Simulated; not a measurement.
Values are calculated unless marked as measured or tabulated.
Problem. These are the eigenvalues of the occupied orbitals of an atom or ion with whole-number occupations (hartree). Code: a radial shooting solver on a logarithmic mesh with Libxc functionals. Model: non-relativistic Kohn-Sham, PBE, spin-polarised, spherical densities, point nucleus.

orbital  eigenvalue
1s down   -4300.044
1s up     -4300.044
2s up     -830.1357
2s down   -830.1290
2p up     -807.6409
2p down   -807.6370
3s up     -278.6670
3s down   -278.5612
3p up     -267.8436
3p down   -267.7487
3d up     -247.7785
3d down   -247.7122
4s up     -127.5334
4s down   -127.4533
4p up     -122.4616
4p down   -122.3791
4d up     -113.2729
4d down   -113.1814
4f up     -101.5739

Which element is it, and in what charge state? The configuration may be excited. Open shells, if any, are filled with parallel spins first.

Solution. Z = 98, californium, charge +51: Cf51+ in [Kr] 4d10 4f1. The list shows which subshells hold electrons but not how many an open one holds; the 1s level, -4300 hartree, gives Z - s = 92.7 by -(Z - s)^2/2, which with screening narrows Z to a few neighbours, and the depths of the outer levels then fix element, charge and occupations together.

The calculation behind this took 0.18 s of wall time on one thread (processor not recorded).
